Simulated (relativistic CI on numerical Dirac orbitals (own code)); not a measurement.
# Inner-shell lines of Ag²⁴⁺

Method of calculation: Dirac-Coulomb-Breit CI, separate exchange-only KLI orbitals for each configuration, a model potential for QED, unscaled Slater integrals (own radial code, finite nucleus).

Configurations in the expansion (outside the closed core 1s2 2p6 3s2 3p6): 2s2 3d5, 2s 3d5 4p. Levels of other configurations are missing.

The table holds the strongest lines. The upper levels have an inner-shell vacancy. Auger decay, open to those above the ionisation limit, is not computed, and radiative decays to configurations outside the model are missing too. Absolute energies can be off by a few tenths of a per cent, so close lines can change order. LS names give the leading component, which can be well under half, for lower levels too. Brackets number the levels in order of energy.

```
  λ (Å)                     Upper                 Lower   A (s⁻¹)  gA (s⁻¹)
 3.0528   2s 3d5 4p 4H°_13/2 [53]   2s2 3d5 4G_11/2 [4]  7.14e+12  1.00e+14
3.04916  2s 3d5 4p 2K°_15/2 [107]  2s2 3d5 2I_13/2 [14]  8.56e+12  1.37e+14
3.04883   2s 3d5 4p 4H°_13/2 [95]  2s2 3d5 2I_11/2 [11]  4.00e+12  5.60e+13
3.04825  2s 3d5 4p 4H°_13/2 [113]  2s2 3d5 2I_13/2 [14]  4.55e+12  6.37e+13
3.04706    2s 3d5 4p 6P°_7/2 [41]    2s2 3d5 6S_5/2 [1]  1.06e+13  8.44e+13
3.04629    2s 3d5 4p 6P°_5/2 [42]    2s2 3d5 6S_5/2 [1]  1.32e+13  7.91e+13
3.04555    2s 3d5 4p 6P°_3/2 [43]    2s2 3d5 6S_5/2 [1]  1.41e+13  5.65e+13
3.04433  2s 3d5 4p 4H°_13/2 [238]  2s2 3d5 2H_11/2 [25]  4.10e+12  5.73e+13
3.04424   2s 3d5 4p 4H°_11/2 [97]    2s2 3d5 4G_9/2 [7]  7.74e+12  9.29e+13
3.04399   2s 3d5 4p 6H°_13/2 [91]   2s2 3d5 4G_11/2 [4]  4.40e+12  6.16e+13
3.04273   2s 3d5 4p 4H°_9/2 [100]    2s2 3d5 4G_7/2 [3]  7.20e+12  7.20e+13
3.04258   2s 3d5 4p 4G°_7/2 [221]   2s2 3d5 4F_5/2 [20]  8.89e+12  7.11e+13
3.04238   2s 3d5 4p 4G°_7/2 [105]    2s2 3d5 4G_7/2 [3]  9.27e+12  7.42e+13
3.04231    2s 3d5 4p 6D°_7/2 [83]    2s2 3d5 4G_5/2 [2]  1.04e+13  8.29e+13
3.04194   2s 3d5 4p 4G°_9/2 [117]    2s2 3d5 4G_9/2 [7]  9.53e+12  9.53e+13
3.04185  2s 3d5 4p 4H°_11/2 [275]  2s2 3d5 2H_11/2 [25]  4.71e+12  5.65e+13
3.04165   2s 3d5 4p 4F°_7/2 [120]    2s2 3d5 4G_9/2 [7]  9.87e+12  7.90e+13
3.04151  2s 3d5 4p 4G°_11/2 [115]   2s2 3d5 4G_11/2 [4]  1.05e+13  1.26e+14
3.04078  2s 3d5 4p 4I°_15/2 [196]  2s2 3d5 2I_13/2 [14]  5.17e+12  8.27e+13
3.04043  2s 3d5 4p 2K°_13/2 [179]  2s2 3d5 2I_11/2 [11]  1.32e+13  1.85e+14
3.03963  2s 3d5 4p 2H°_11/2 [212]  2s2 3d5 2I_13/2 [14]  1.25e+13  1.50e+14
 3.0396  2s 3d5 4p 4G°_11/2 [192]  2s2 3d5 2I_11/2 [11]  4.93e+12  5.92e+13
3.03942  2s 3d5 4p 2I°_13/2 [215]  2s2 3d5 2I_13/2 [14]  1.15e+13  1.61e+14
3.03907  2s 3d5 4p 2I°_11/2 [201]  2s2 3d5 2I_11/2 [11]  8.90e+12  1.07e+14
3.03883  2s 3d5 4p 4G°_11/2 [391]   2s2 3d5 2G_9/2 [32]  9.32e+12  1.12e+14
3.03847   2s 3d5 4p 2G°_9/2 [392]   2s2 3d5 2G_9/2 [32]  7.20e+12  7.20e+13
3.03842   2s 3d5 4p 2F°_5/2 [445]   2s2 3d5 2D_3/2 [37]  1.03e+13  6.15e+13
3.03797   2s 3d5 4p 4D°_7/2 [440]   2s2 3d5 2D_5/2 [36]  8.47e+12  6.78e+13
3.03778  2s 3d5 4p 2I°_13/2 [331]  2s2 3d5 2H_11/2 [25]  6.06e+12  8.48e+13
3.03767  2s 3d5 4p 4G°_11/2 [240]   2s2 3d5 2G_9/2 [16]  5.89e+12  7.06e+13
3.03745  2s 3d5 4p 2H°_11/2 [334]  2s2 3d5 2H_11/2 [25]  7.68e+12  9.22e+13
3.03629   2s 3d5 4p 2G°_9/2 [414]   2s2 3d5 2G_7/2 [33]  5.70e+12  5.70e+13
3.03609  2s 3d5 4p 2K°_15/2 [251]  2s2 3d5 2I_13/2 [14]  8.57e+12  1.37e+14
 3.0339  2s 3d5 4p 4H°_13/2 [365]  2s2 3d5 2H_11/2 [25]  5.00e+12  7.00e+13
3.03199  2s 3d5 4p 2H°_11/2 [428]   2s2 3d5 2G_9/2 [32]  5.03e+12  6.04e+13
```

Cost: the run behind this took 0.78 s of wall time on one thread (processor not recorded).
